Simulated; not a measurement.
Reaction (substitution at a C–B bond): `BC(Cl)BO` + H–F → `OBC(F)Cl` + BH₃

Program: an electronic-structure code. Geometries: PBE0-D4/def2-TZVP. ΔE: electronic, gas phase. CCSD(T)/CBS is the MP2 limit (def2-TZVPP, def2-QZVPP) plus CCSD(T) − MP2 in def2-TZVPP, frozen cores. This one scheme is used for every species. DFT in def2-TZVPP. B3LYP here is the variant with VWN-RPA as its local correlation; programs differ in this. Each species was taken in one conformer, which may not be the lowest.

`BC(Cl)BO`:

Z-matrix (Å, degrees):
```
C
Cl 1 1.796
B 1 1.590 2 111.4
B 1 1.541 2 115.6 3 -127.4
H 1 1.101 2 107.6 3 112.2
O 3 1.338 1 121.5 2 -5.7
H 3 1.195 1 119.7 2 173.6
H 4 1.196 1 117.4 2 -170.1
H 4 1.192 1 122.1 2 11.7
H 6 0.970 3 111.3 1 0.5
```

H–F:

Cartesian coordinates in Å:
```
F -0.193 -0.418 -0.004
H 0.193 0.418 0.004
```

`OBC(F)Cl`:

```xyz
8

O     1.465    0.393    0.821
B     0.581    0.609   -0.162
C    -0.631   -0.401   -0.355
F    -0.481   -1.522    0.428
Cl   -2.074    0.500    0.190
H     1.277   -0.411    1.320
H     0.703    1.562   -0.868
H    -0.841   -0.730   -1.374
```

BH₃:

Z-matrix (Å, degrees):
```
B
H 1 1.193
H 1 1.193 2 120.0
H 1 1.193 2 120.0 3 180.0
```

```csv
level,ΔE (kJ/mol),difference from CCSD(T)/CBS
r2SCAN-D4,111.0,-9.1
PBE0-D4,117.8,-2.3
B3LYP-D4,105.1,-15.0
ωB97X-V,103.3,-16.8
PBE,111.3,-8.8
PBE0,114.3,-5.8
HF/def2-TZVPP,85.0,-35.1
SCS-MP2/def2-TZVPP,110.4,-9.7
CCSD/def2-TZVPP,110.6,-9.5
HF/CBS(def2),85.8,-34.3
CCSD(T)/CBS,120.1,0
```

Largest T1 diagnostic among the species: 0.013.

In def2-TZVPP, CCSD(T) changes the Hartree–Fock value by +28.3 kJ/mol (the triples alone add +2.7 kJ/mol) and MP2 changes it by +39.3 kJ/mol. The D4 term adds +6.5 kJ/mol with B3LYP and +3.5 kJ/mol with PBE0; it sums over pairs of atoms, weighted by their polarisabilities, and B3LYP, whose exchange is more repulsive, gets the larger term. From PBE to PBE0 (25 % exact exchange), in def2-TZVPP and without D4, ΔE moves by +3.1 kJ/mol.

CCSD(T)/CBS has its own doubt, a few kJ/mol and more with outer-core shells, so smaller differences from it don't rank the levels.

Wall-clock times of runs on species here (2 to 10 atoms): PBE0-D4/def2-TZVPP single point (4 runs), 0.15 to 3.6 s each on 2 to 4 threads; B3LYP-D4/def2-TZVPP single point (4 runs), 0.25 to 5.5 s each on 2 to 4 threads; wB97X-V/def2-TZVPP single point (4 runs), 0.4 to 10 s each on 2 to 4 threads; PBE0-D4/def2-TZVP vibrational analysis (3 runs), 1.2 s to 2.3 min each on 2 threads; PBE0-D4/def2-TZVP relaxation (4 runs), 0.76 to 39 s each on 2 to 4 threads; CCSD(T)/def2-TZVPP single point (4 runs), 0.25 s to 2.1 min each on 2 to 4 threads. They ran on Arm Neoverse V1 or Intel Xeon Platinum 8488C (where recorded). Some hosts were shared, and the program was a development build.
